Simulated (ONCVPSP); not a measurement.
## Cl: ONCV pseudisation with LDA (Perdew-Wang 92), fully relativistic reference atom.

chlorine (Cl), optimised norm-conserving Vanderbilt (ONCV), made with ONCVPSP 4.0.1 (LDA (Perdew-Wang 92), fully relativistic). Core [Ne], reference 3s2 3p4 (charge +1). Waves: 3s: rc 1.35 bohr, ncon 5, nbas 9, qcut 3.9 1/bohr, 2 projectors, debl 2.9 Ha; 3p: rc 0.40 bohr, ncon 4, nbas 8, qcut 22.5 1/bohr, 2 projectors, debl 1.3 Ha. Local part: polynomial inside 0.30 bohr (lpopt 5, dvloc0 4 Ha). Core correction: Teter function fitted to the true core (icmod 2), fcfact 0.3.

Open shells are filled in proportion to 2j + 1.

All-electron outer shells of the reference configuration (LDA (PZ), scalar-relativistic, ld1.x):

```json
{"shell": "2s", "level (eV)": "-264.53", "outermost node (bohr)": "0.12", "outermost maximum (bohr)": "0.36"}
{"shell": "2p", "level (eV)": "-204.46", "outermost node (bohr)": "–", "outermost maximum (bohr)": "0.30"}
{"shell": "3s", "level (eV)": "-32.06", "outermost node (bohr)": "0.56", "outermost maximum (bohr)": "1.26"}
{"shell": "3p", "level (eV)": "-19.51", "outermost node (bohr)": "0.53", "outermost maximum (bohr)": "1.39"}
```

Problem. Is a potential produced?

Solution. No. ONCVPSP 4.0.1 stopped with "oncvpsp_r: lschvkbb convergence ERROR, n= 2 l= 1": the bound-state solver with the separable projectors failed. The 3p radius of 0.40 bohr lies inside the outermost node of the all-electron wave at 0.53 bohr.

The ONCVPSP run behind this lasted 2.9 s of wall time on one thread (processor not recorded).
